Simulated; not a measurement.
Computed with an electronic-structure code on PBE0-D4/def2-TZVP structures; ΔE is electronic, products minus reactants. CBS: MP2 limit from def2 TZ/QZ plus the TZ coupled-cluster correction, frozen cores. DFT in def2-TZVPP. B3LYP here is the variant with VWN-RPA as its local correlation; programs differ in this. For Br, Ge outer-core shells are correlated without core-valence functions, which leaves a few kJ/mol of doubt a bond. Scalar relativity is left out up to krypton. One conformer a species, not always the lowest.

Reaction (redistribution): `[OH][Al]([Cl])[Br]` + `C[N](C)[Ge][Cl]` → `[Cl][Al]([Cl])[Br]` + `C[N](C)[Ge][OH]`

| level | ΔE (kcal/mol) | difference from CCSD(T)/CBS |
| --- | --- | --- |
| PBE-D4 | 8.8 | 0.2 |
| B3LYP-D4 | 9.6 | 1.0 |
| B2PLYP | 9.1 | 0.5 |
| revPBE | 8.6 | 0.0 |
| LC-ωPBE | 7.6 | -1.0 |
| MP2/def2-SVP | 6.8 | -1.8 |
| MP2/def2-TZVPP | 8.6 | 0.0 |
| SCS-MP2/def2-TZVPP | 8.5 | -0.1 |
| SCS-MP2/def2-QZVPP | 8.6 | 0.0 |
| MP2/CBS(def2) | 8.8 | 0.2 |
| CCSD(T)/CBS | 8.6 | 0 |

Largest T1 diagnostic among the species: 0.014.

At CCSD(T), def2-SVP lies −1.9 kcal/mol from the extrapolated value and def2-TZVPP −0.1 kcal/mol. Leaving LDA and LC-ωPBE aside and taking each functional with its dispersion term where it has one, the values, not all of them listed here, spread over 1.9 kcal/mol, from ωB97X-V to BLYP-D4.

CCSD(T)/CBS has its own doubt, a few kJ/mol and more with outer-core shells, so smaller differences from it don't rank the levels.

Wall times of runs on species here (4 to 12 atoms): BLYP-D4/def2-TZVPP single point (4 runs), 2.2 to 8.1 s each on 2 to 4 threads; LC-wPBE/def2-TZVPP single point (2 runs), 2.8 to 11 s each on 4 threads; MP2/def2-QZVPP single point (4 runs), 18 to 67 s each on 2 to 4 threads; CCSD(T)/def2-TZVPP single point (4 runs), 28 s to 6.4 min each on 2 to 4 threads. They ran on Arm Neoverse V2 or Intel Xeon at 2.5 GHz (where recorded). Some hosts were shared, and the program was a development build.
